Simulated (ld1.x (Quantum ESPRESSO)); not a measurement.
**Pseudopotential generation for palladium (Pd): TM, PBE, fully relativistic.**

```json
{"Element": "Pd", "Generator": "ld1.x (Quantum ESPRESSO) 7.5", "Type": "norm-conserving Troullier–Martins (Kleinman–Bylander form)", "Functional": "PBE", "Relativity": "fully relativistic", "Frozen core": "[Kr]", "Valence charge": "10", "Reference configuration": "4d10 5s0 5p0", "Partial waves": "5p (bound, empty): rc 4.20 bohr; 4d (bound): rc 1.55 bohr; 5s (bound, empty): rc 2.00 bohr", "Local potential": "the s channel", "Core correction": "none"}
```

Open shells are filled in proportion to 2j + 1 (rel_dist='average').

Calculated quality:

* Cutoffs needed: 70 Ry and 100 Ry (the cutoffs (Ry, on a coarse ladder) from which the occupation-weighted sum of valence levels, in a spherical-Bessel basis at the reference potential, stays within 10 and 1 mRy of its value at 400 Ry)
* Ghost test: no extra level below or beside the all-electron valence levels (p1/2, p3/2, d3/2, d5/2, s, f tested) (spherical-Bessel basis up to 400 Ry, 20 bohr box)
* Largest excitation error: -2076 meV (all-electron minus pseudo) for 4d6 5s0 5p0, out of 7 test configurations

Generation and tests took about 1.4 s on one core of a shared server CPU.
